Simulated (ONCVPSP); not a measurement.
# Cs: ONCV pseudisation with LDA (Perdew-Wang 92), scalar-relativistic reference atom.

Cs (Z = 55), optimised norm-conserving Vanderbilt (ONCV), made with ONCVPSP 4.0.1 (LDA (Perdew-Wang 92), scalar-relativistic). Core [Kr] 4d10, reference 5s2 5p6 5d0.5 6s0.5. Waves: 5s+6s: rc 0.70 bohr, ncon 4, nbas 8, qcut 13 1/bohr, 3 projectors, debl 3.4 Ha; 5p: rc 2.85 bohr, ncon 4, nbas 7, qcut 5.8 1/bohr, 1 projector; 5d: rc 4.00 bohr, ncon 4, nbas 9, qcut 2.5 1/bohr, 2 projectors, debl 3.8 Ha. Local part: polynomial inside 0.55 bohr (lpopt 3, dvloc0 1 Ha). Core correction: Teter function, fcfact 5, rcfact 1.55.

**Question.** Does this generation succeed?

**Answer.** No. ONCVPSP 4.0.1 stopped with "ERROR pspot: first pseudo wave function has node, program will stop": the optimised pseudo-wave of the first projector has a node, so the radial equation cannot be inverted for a potential. The 5s radius of 0.70 bohr lies inside the outermost node of the all-electron wave at 0.82 bohr. It happened in the s channel.

Cost: the ONCVPSP run behind this lasted 0.56 s of wall time on one thread (processor not recorded).
